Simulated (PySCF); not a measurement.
# Correlation energy of Lr⁹¹⁺ (lawrencium, charge +91)

Starting occupation: [Ne] 3s2. Computed with PySCF 2.14 in an uncontracted even-tempered set (16 s from 15 bohr⁻², ratio 2.6; 15 p from 20 bohr⁻², ratio 2.6; 6 d from 20 bohr⁻², ratio 2.8; 4 f from 260 bohr⁻², ratio 2.8), with X2C-1e with screened-nucleus spin-orbit coupling, Gaussian nucleus. Frozen: 1s2; 10 electrons correlated; the 48 highest virtual spinors left out.

MP2 pair energies summed by pair of shells (mhartree):

```
       pair   energy  share (%)
3s1/2-3s1/2  -121.89       21.5
2p1/2-2p3/2  -114.57       20.2
2p3/2-2p3/2  -106.11       18.7
2p3/2-3s1/2   -60.98       10.7
2p3/2-2s1/2   -50.59        8.9
2p1/2-2s1/2   -33.03        5.8
2p1/2-2p1/2   -29.68        5.2
2p1/2-3s1/2   -23.22        4.1
2s1/2-2s1/2   -15.59        2.7
2s1/2-3s1/2   -12.34        2.2
```

Total MP2 correlation energy: -568.02 mhartree.

The virtual space was cut to 50 spinors, which keep -472.51 of the -568.02 mhartree of MP2 correlation.

```tsv
level	correlation energy (mhartree)
CCSD	-512.48
(T)	-0.51
CCSD(T)	-512.99
```

Diagnostics: T1 = 4.4e-05, largest double amplitude 0.073.

Cost of the coupled-cluster step: about 18 core-seconds, for 10 occupied and 50 virtual spinors.

The coupled-cluster values are those of the cut space; adding the MP2 remainder, -95.51 mhartree, estimates the full space.

At this charge the one-electron X2C treatment keeps the bare 1/r₁₂, with no two-electron picture change or Breit term. The effect here is smaller than on the frozen 1s shell.
